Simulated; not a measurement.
A set of 12 reactions (group exchange), with CCSD(T)/CBS values in kJ/mol:

```csv
reaction,ΔE
`[CH3][In]([CH3])[I]` + CH₄ → `[CH3][In]([CH3])[CH3]` + HI,203.4
`[OH][In]([F])[O][SiH3]` + `[CH3][AlH][OH]` → `[CH3][Al]([OH])[SiH3]` + `[OH][In]([OH])[F]`,93.3
`CN(C)BS` + CH₄ → `CBN(C)C` + H₂S,68.1
`CC(C)(C)[NH][Ga]([Cl])[Cl]` + `OCF` → `CC(O)F` + `CC(C)[NH][Ga]([Cl])[Cl]`,-16.4
`C[O][GeH2][O]C` + `CSBO` → `CSB(C)O` + `C[O][GeH2][OH]`,-100.1
`CC(C)C(C)C(C)(C)C` + CH₄ → `CC(C)C(C)(C)C` + `CCC`,1.7
`[OH][In]([F])[O][SiH3]` + CH₄ → `[CH3][In]([F])[O][SiH3]` + H₂O,19.9
`C[O][GeH2][O]C` + BH₃ → `[BH2][GeH2][O]C` + CH₃OH,49.3
`CO[CH](C)[AlH2]` + `C=C(Cl)[SiH2]S` → `C=[C]([AlH2])[SiH2]S` + `COC(C)Cl`,-90.5
`CO[CH](C)[AlH2]` + `CB(C)Cl` → `C[B](C)[AlH2]` + `COC(C)Cl`,141.5
`CN(C)BS` + `FC(F)(F)O[SiH3]` → `C[SiH2]OC(F)(F)F` + `CNBS`,-79.1
`[OH][Ta]([OH])([OH])([OH])[Cl]` + `C=CC(=O)O` → `[OH][Ta]([OH])([OH])([OH])[OH]` + `C=CC(=O)Cl`,84.6
```

Calculated with an electronic-structure code (gas phase, PBE0-D4/def2-TZVP geometries, no zero-point term in ΔE). CCSD(T)/CBS is the MP2 limit (def2-TZVPP, def2-QZVPP) plus CCSD(T) − MP2 in def2-TZVPP, frozen cores. This one scheme is used for every species. DFT in def2-TZVPP. B3LYP here is the variant with VWN-RPA as its local correlation; programs differ in this. Elements past krypton have def2 core potentials. For Ga, Ge, I, In, Ta outer-core shells are correlated without core-valence functions, which leaves a few kJ/mol of doubt a bond. Scalar relativity is left out up to krypton. Each species was taken in one conformer, which may not be the lowest. Close contacts that the SMILES don't draw, and that count in the energies: S···Al 2.57 Å in `C=[C]([AlH2])[SiH2]S`.

Q: Give the mean, mean absolute and largest difference (level minus CCSD(T)/CBS, kJ/mol) for: B3LYP-D4, ωB97X-V, ωB97M-V, r2SCAN, PBE0, B3LYP, HF/def2-TZVPP, MP2/def2-TZVPP, SCS-MP2/def2-TZVPP, CCSD/def2-TZVPP, CCSD(T)/def2-TZVPP, SCS-MP2/def2-QZVPP, MP2/CBS(def2), CCSD/CBS(def2). (Best estimate.)

A: The calculation gave: 
```csv
level,mean,mean absolute,largest
B3LYP-D4,0.5,3.3,7.6
ωB97X-V,0.7,3.2,6.2
ωB97M-V,0.3,2.8,-6.0
r2SCAN,-2.2,4.7,-8.8
PBE0,-5.2,6.5,-20.3
B3LYP,-2.2,6.4,-19.5
HF/def2-TZVPP,5.9,14.3,29.8
MP2/def2-TZVPP,3.2,4.7,11.7
SCS-MP2/def2-TZVPP,3.7,5.0,13.9
CCSD/def2-TZVPP,0.3,3.0,-9.5
CCSD(T)/def2-TZVPP,0.2,2.6,-11.0
SCS-MP2/def2-QZVPP,3.6,4.2,14.3
MP2/CBS(def2),2.9,4.8,9.3
CCSD/CBS(def2),0.1,2.2,-4.3
```

The largest T1 diagnostic in the set is 0.018, for `[OH][Ta]([OH])([OH])([OH])[OH]` (customary mark 0.02).

CCSD(T)/CBS is a level of theory with its own doubt, and the functionals carry their triple-zeta basis error, so these figures describe this set and don't rank the functionals.

Wall-clock times of runs on species here (2 to 29 atoms): PBE0-D4/def2-TZVPP single point (40 runs), 0.2 to 13 s each on 2 to 5 threads, plus one NVIDIA H100 GPU for 6 of the runs; wB97X-V/def2-TZVPP single point (40 runs), 0.45 to 21 s each on 2 to 5 threads, plus one NVIDIA H100 GPU for 6 of the runs; MP2/def2-QZVPP single point (34 runs), 2.8 to 71 s each on 2 to 5 threads, plus one NVIDIA H100 GPU for 8 of the runs; PBE0-D4/def2-TZVP vibrational analysis (35 runs), 0.8 s to 7.5 min each on 2 to 4 threads, plus one NVIDIA H100 GPU for 4 of the runs. They ran on various AMD EPYC, Arm Neoverse and Intel Xeon processors (where recorded). Some hosts and some GPUs were shared, and the program was a development build.
